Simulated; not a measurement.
The numbers below are computed, except where a source is named.
Problem. Ra+, 87 electrons, occupied as [Rn] 5f1 (not the ground configuration). Code: a radial shooting solver on a logarithmic mesh with Libxc functionals. Model: scalar-relativistic Kohn-Sham, PBEsol, spin-polarised, spherical densities, finite nucleus; open shells are filled with parallel spins first (spin-orbit coupling, left out, can overturn this in heavy ions); Fermi nuclear charge, rms radius 5.7211 fm. Some entries of the table are withheld. Estimate them.

orbital  occ.  eigenvalue (Ry)  <1/r> (bohr^-1)
1s down     1        -7650.546            113.4
1s up       1        -7650.546            113.4
2s down     1        -1406.503            26.71
2s up       1        -1406.503            26.71
2p down     3        -1186.005            22.83
2p up       3        -1186.005            22.83
3s up       1        -349.1671            9.878
3s down     1        -349.1661            9.878
3p up       3        -287.1880            8.772
3p down     3        -287.1870            8.772
3d up       5        -229.5081            8.180
3d down     5        -229.5074            8.180
4s up       1        -85.90140            4.293
4s down     1        -85.90073            4.293
4p up       3        -65.60943            3.815
4p down     3        -65.60887            3.815
4d up       5        -43.88284            3.443
4d down     5        -43.88226            3.443
4f up       7        -20.39397            3.087
4f down     7        -20.39304            3.087
5s up       1        -18.15617            1.892
5s down     1        -18.15264            1.892
5p up       3        -12.08887              (1)
5p down     3        -12.08358              (2)
5d up       5         -5.44937            1.321
5d down     5         -5.44122            1.322
6s up       1         -2.95891           0.7761
6s down     1         -2.94380           0.7767
6p up       3         -1.62112           0.6103
6p down     3         -1.60281           0.6117
5f up       1         -0.17390           0.3611

Solution. 
(1) 5p up <1/r> (bohr^-1): 1.634
(2) 5p down <1/r> (bohr^-1): 1.634

Cost: the run behind this took 0.43 s (wall time) on one thread (processor not recorded).
